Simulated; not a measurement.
C2H8Si2, SMILES `C1C[SiH2][SiH2]1`, charge 0, multiplicity 1.

(1) Give a relaxed structure at PBE0-D4/def2-TZVP. (Best estimate.)

Results:

(1) The program gave:
Z-matrix (Å, degrees):
```
C
Si 1 1.907
C 1 1.553 2 98.5
H 1 1.095 2 108.2 3 114.4
H 1 1.092 2 118.0 3 -123.5
Si 2 2.326 1 76.2 3 -24.3
H 2 1.490 1 111.6 3 85.6
H 2 1.489 1 118.0 3 -147.6
H 3 1.092 1 114.4 2 155.6
H 3 1.095 1 110.0 2 -83.4
H 6 1.490 2 113.4 1 -87.8
H 6 1.489 2 125.6 1 134.7
```
Point group C2.
This is one stationary point; other conformers may exist.

Wall-clock time of a run on this molecule: PBE0-D4/def2-TZVP vibrational analysis, 2.7 min. It ran on 4 threads of AMD EPYC 7R13. Shared host; development build.
